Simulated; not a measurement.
Program: an electronic-structure code. Geometries: PBE0-D4/def2-TZVP. ΔE: electronic, gas phase. CCSD(T)/CBS adds triple-zeta CCSD(T) − MP2 to the extrapolated MP2 energy (def2 sets, frozen cores). DFT in def2-TZVPP. HSE06 is defined as in plane-wave codes. Elements past krypton have def2 core potentials. For Br, In outer-core shells are correlated without core-valence functions, which leaves a few kJ/mol of doubt a bond. Scalar relativity is left out up to krypton. One conformer a species, not always the lowest.

`[CH3][In]([CH3])[OH]` + `C=N[SiH2]Br` → `[CH3][In]([OH])[Br]` + `C=N[SiH2]C`  (redistribution)

`[CH3][In]([CH3])[OH]`:

Cartesian coordinates in Å:
```
C 1.832 -0.773 -0.269
In -0.202 -0.100 -0.118
C -1.264 1.415 0.953
O -1.493 -1.114 -1.273
H 1.859 -1.814 -0.590
H 2.349 -0.677 0.687
H 2.362 -0.167 -1.007
H -2.328 1.313 0.740
H -0.929 2.407 0.643
H -1.098 1.320 2.027
H -1.088 -1.811 -1.792
```

`C=N[SiH2]Br`:

```xyz
8

C    -0.238   -1.084    1.076
N    -0.662   -0.588   -0.001
Si    0.194    0.647   -0.868
Br   -1.043    2.482   -0.849
H     0.700   -0.785    1.570
H    -0.813   -1.866    1.585
H     1.504    0.980   -0.243
H     0.358    0.213   -2.271
```

`[CH3][In]([OH])[Br]`:

Cartesian coordinates in Å:
```
C -0.174 1.245 0.840
In -0.085 -0.488 -0.383
O 1.505 -1.625 -0.669
Br -2.011 -1.383 -1.674
H 0.601 1.945 0.528
H 0.001 0.959 1.877
H -1.155 1.706 0.743
H 1.318 -2.358 -1.262
```

`C=N[SiH2]C`:

Z-matrix (Å, degrees):
```
Si
N 1 1.747
C 1 1.862 2 108.8
H 1 1.497 2 110.9 3 121.9
H 1 1.486 2 106.9 3 -119.7
C 2 1.257 1 124.0 3 -122.3
H 3 1.093 1 110.6 2 -177.0
H 3 1.092 1 110.4 2 -57.0
H 3 1.092 1 110.8 2 63.0
H 6 1.097 2 120.4 1 179.6
H 6 1.103 2 124.2 1 -0.4
```

CCSD(T)/CBS gives -0.73 eV.

Q: Another level gave -0.79 eV. Which?
A. HSE06/def2-TZVPP
B. RPA@PBE/def2-TZVPP
C. CCSD(T)/def2-TZVPP
D. B97M-V/def2-TZVPP

A: A. HSE06 -0.79, CCSD(T)/def2-TZVPP -0.73, RPA@PBE/def2-TZVPP -0.69, B97M-V -0.85 eV.

Largest T1 diagnostic among the species: 0.014.

At CCSD(T), def2-SVP lies −0.16 eV from the extrapolated value and def2-TZVPP +0.00 eV. From PBE to PBE0 (25 % exact exchange), in def2-TZVPP and without D4, ΔE moves by −0.04 eV.

CCSD(T)/CBS has its own doubt, a few kJ/mol and more with outer-core shells, so smaller differences from it don't rank the levels.

Wall-clock times of runs on species here (8 to 11 atoms): PBE0-D4/def2-TZVPP single point (4 runs), 1.9 to 4.1 s each on 2 to 4 threads; B97M-V/def2-TZVPP single point (4 runs), 4.8 to 11 s each on 2 to 4 threads; PBE0-D4/def2-TZVP relaxation (4 runs), 13 to 39 s each on 2 to 4 threads, plus one NVIDIA H100 GPU for one of the runs; PBE0-D4/def2-TZVP vibrational analysis (4 runs), 72 s to 2 min each on 2 to 4 threads, plus one NVIDIA H100 GPU for one of the runs. They ran on AMD EPYC 7R13 or Arm Neoverse V2 (where recorded). Some hosts and some GPUs were shared with other jobs. The program was a development build.
